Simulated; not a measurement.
Task: Spin polarisation of the 5d5 shell in neutral rhenium. Start: [Xe] 4f14 5d(up 2.5, down 2.5) 6s2; electrons of 5d are moved from spin down to spin up, other shells keep equal spins. All-electron calculation, scalar-relativistic Kohn-Sham, LDA (Slater exchange, Perdew-Wang correlation), spin-polarised, spherical densities, finite nucleus; Fermi nuclear charge, rms radius of each element as measured or else 0.836 A^(1/3) + 0.57 fm. Program: a radial shooting solver on a logarithmic mesh with Libxc functionals. Estimate the energy gained and the exchange splitting at a moment of 5 Bohr magnetons.

Result: At moment 5 the spin-polarisation energy is -3.274 eV and the 5d exchange splitting 2.642 eV, that is 0.528 eV per Bohr magneton; E = -I m^2/4 would give I = 0.524 eV.

Cost: of two timed runs behind this, the shorter took 0.37 s of wall time and the longer 0.38 s, on one thread (processor not recorded).
